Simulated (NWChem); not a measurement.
```
                SMILES   formula  geometry optimised at
-  -------------------  --------  ---------------------
A  [Cl][Bi]([Cl])[TeH]  BiHTeCl2          PBE0/def2-SVP
B   [OH][In]([OH])[SH]   InH3SO2          PBE0/def2-SVP
C    C[N]=[Zr]([F])[F]  CH3F2NZr          PBE0/def2-SVP
D             Br[Te]Br     TeBr2          PBE0/def2-SVP
```

**Question.** Rank by dipole moment, lowest first, as NWChem gives it at LC-wPBE (HJS exchange hole, range parameter 0.4 per bohr)/def2-SVP; def2 core potentials past Kr. Flexible species stand in one conformer each, which need not be the lowest.

**Answer.** B (0.63 D), D (1.87 D), C (3.41 D), A (4.18 D)
